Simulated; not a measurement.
A set of 12 reactions (substitution), with CCSD(T)/CBS values in kJ/mol:

| reaction | ΔE |
| --- | --- |
| `[CH3][Al]([CH3])[Cl]` + `[F][GaH][SeH]` → `C[Se][GaH][F]` + `[CH3][AlH][Cl]` | 53.0 |
| `BC[SiH](C)F` + H₂S → `C[SiH](F)CS` + BH₃ | 82.3 |
| `CCCC(C)CCC` + `CCO` → `CCCOCC` + `CCCCC` | 35.9 |
| `C[CH2][AlH][OH]` + `N[SiH2]CCl` → `CN[SiH2]CCl` + `[CH3][AlH][OH]` | 20.7 |
| `CCCC(C)CCC` + `[F][In]([F])[SH]` → `C[S][In]([F])[F]` + `CCCC(C)CC` | 15.6 |
| `N=CCN` + H₂S → `N=CCS` + NH₃ | -19.5 |
| `BC[SiH](C)F` + `FCS` → `BCSCF` + `C[SiH2]F` | 66.2 |
| `F/C(S)=C\[SiH3]` + HCl → `F/C(Cl)=C\[SiH3]` + H₂S | 18.6 |
| `BC#N` + `OBO` → `N#COBO` + BH₃ | 157.8 |
| `O=C(S)[NH][GeH3]` + `N[SiH3]` → `O=C(S)N[SiH3]` + `[NH2][GeH3]` | 18.3 |
| `FC[SiH2]I` + `CSS` → `CSSCF` + `[SiH3]I` | 5.8 |
| `C=C[SiH](O)O` + `Cl[SiH2][NH][GeH3]` → `C=C[N]([GeH3])[SiH2]Cl` + `O[SiH2]O` | 49.6 |

Program: an electronic-structure code. Geometries: PBE0-D4/def2-TZVP. ΔE: electronic, gas phase. CCSD(T)/CBS adds triple-zeta CCSD(T) − MP2 to the extrapolated MP2 energy (def2 sets, frozen cores). This one scheme is used for every species. Double bonds are as drawn, so ΔE can hold a change between cis and trans. DFT in def2-TZVPP. B3LYP here is the variant with VWN-RPA as its local correlation; programs differ in this. Elements past krypton have def2 core potentials. For Ga, Ge, I, In, Se outer-core shells are correlated without core-valence functions, which leaves a few kJ/mol of doubt a bond. Scalar relativity is left out up to krypton. One conformer a species, not always the lowest.

(1) Give the mean, mean absolute and largest difference (level minus CCSD(T)/CBS, kJ/mol) for: r2SCAN-D4, ωB97X-V, ωB97M-V, B2PLYP, PBE0, B3LYP, HF/def2-TZVPP, MP2/def2-TZVPP, CCSD/def2-TZVPP, CCSD(T)/def2-TZVPP, HF/def2-QZVPP, SCS-MP2/def2-QZVPP, HF/CBS(def2), MP2/CBS(def2). (Estimate.)

The largest T1 diagnostic in the set is 0.016, for `[F][In]([F])[SH]` (customary mark 0.02).

CCSD(T)/CBS is a level of theory with its own doubt, and the functionals carry their triple-zeta basis error, so these figures describe this set and don't rank the functionals.

Answers

(1) Computed: 
```
             level  mean  mean absolute  largest
         r2SCAN-D4  -0.9            3.9     -8.8
           ωB97X-V  -2.0            3.5    -12.5
           ωB97M-V   0.2            2.5     -5.7
            B2PLYP  -1.8            2.7    -12.0
              PBE0  -1.4            3.7    -10.9
             B3LYP  -2.7            4.7    -20.4
     HF/def2-TZVPP  -2.5            7.3    -23.4
    MP2/def2-TZVPP   0.1            1.8     -5.0
   CCSD/def2-TZVPP   0.7            2.5      6.1
CCSD(T)/def2-TZVPP   0.1            1.9      4.2
     HF/def2-QZVPP  -2.6            7.2    -23.4
SCS-MP2/def2-QZVPP  -1.5            1.7     -4.1
      HF/CBS(def2)  -2.6            7.2    -23.4
     MP2/CBS(def2)  -0.1            2.3      6.3
```

Wall times of runs on species here (2 to 26 atoms): PBE0-D4/def2-TZVPP single point (43 runs), 0.2 to 9 s each on 2 to 6 threads, plus one NVIDIA H100 GPU for 5 of the runs; B97M-V/def2-TZVPP single point (32 runs), 0.55 to 14 s each on 2 to 6 threads, plus one NVIDIA H100 GPU for 3 of the runs; wB97M-V/def2-TZVPP single point (43 runs), 0.7 to 18 s each on 2 to 6 threads, plus one NVIDIA H100 GPU for 5 of the runs; CCSD(T)/def2-QZVPP single point (8 runs), 0.95 to 49 s each on 2 to 4 threads, plus one NVIDIA H100 GPU for 2 of the runs; PBE0-D4/def2-TZVP relaxation (43 runs), 0.6 s to 2 min each on 2 to 6 threads, plus one NVIDIA H100 GPU for 5 of the runs; PBE0-D4/def2-TZVP vibrational analysis (29 runs), 1.5 s to 3.6 min each on 2 to 4 threads. They ran on various AMD EPYC, Arm Neoverse and Intel Xeon processors (where recorded). Some hosts and some GPUs were shared, and the program was a development build.
